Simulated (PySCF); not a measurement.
## Static response to an electric field

Compound: C2H6O2S2Si2.
Atom-mapped SMILES: `[OH:1][Si:2]1([O:3][SiH3:4])[S:5][CH:6]=[CH:7][S:8]1` (hydrogens: H9 on O1; H10, H11, H12 on Si4; H13 on C6; H14 on C7)

Geometry (GFN2-xTB, Å), atoms numbered from 1 in this order:
```
atom  x, y, z in Å
O1    -0.801    1.993   -0.185
Si2   -0.080    0.544   -0.119
O3    -1.213   -0.515    0.254
Si4   -2.797   -0.933    0.325
S5     0.955    0.043   -1.929
C6     2.497   -0.263   -1.167
C7     2.732   -0.098    0.132
S8     1.538    0.454    1.283
H9    -0.315    2.794   -0.376
H10   -3.120   -1.482   -0.989
H11   -3.560    0.274    0.622
H12   -2.794   -1.917    1.401
H13    3.261   -0.598   -1.847
H14    3.696   -0.295    0.568
```

Level: CAM-B3LYP/def2-SVPD (PySCF), static field, nuclei fixed, core orbitals frozen in the response. The polarisability tensor in these axes (au):

```
x   125.07  -1.85   0.35
y    -1.85  93.52   4.02
z     0.35   4.02 119.86
```

Question: What are the eigenvalues, a third of the trace, and Δα (Δα² = ½Σ(αi − αj)² over the three pairs)?

Answer: Principal values 92.81, 120.46 and 125.18 au; mean 112.82 au = 16.72 Å³ = 18.60 × 10⁻⁴⁰ C²·m²/J; Δα = 30.28 au (27 % of the mean).

Question: What is the dipole moment, and where does it point?

Answer: (0.12, 0.53, -0.27) D, 0.61 D in size, pointing from the negative to the positive side. Measured along this direction, the outermost atoms are H12 at the negative end and H9 at the positive end.

Question: Orientational against electronic polarisability at 298 K (dilute gas, rigid molecules)?

Answer: In Gaussian units μ²/3kT = 2.98 Å³ against 16.72 Å³, a ratio of 0.18; the Debye molar polarisation (4π/3)N_A(α + μ²/3kT) is 49.7 cm³/mol, leaving out the vibrational part.

Question: What are the principal values of the traceless quadrupole moment, Θ = ½Σq(3rr − r²1), about the centre of nuclear charge?

Answer: -8.79, -0.40, 9.19 D·Å. The values depend on the origin, since the dipole doesn't vanish. The electronic extent ⟨r²⟩ about the same centre is 1890 bohr², a root-mean-square distance of 2.37 Å for the 94 electrons.

Question: Find the Langevin capture rate constant for NH4+ (18.034 u) meeting this molecule (181.935 u), k = 2.342 × 10⁻⁹ cm³/s × √(α in Å³ / reduced mass in u).

Answer: The reduced mass is 16.41 u, so k = 2.36 × 10⁻⁹ cm³/s. The formula leaves out the permanent dipole, which adds to the capture rate.

The structure is a single GFN2-xTB conformer in the gas phase; no vibrational or solvent corrections.

The run behind these numbers computed excited states as well. The run took 36 s of wall time on an AMD EPYC 9R45 with one thread (shared host), and the process peaked at 1.0 GiB of memory.
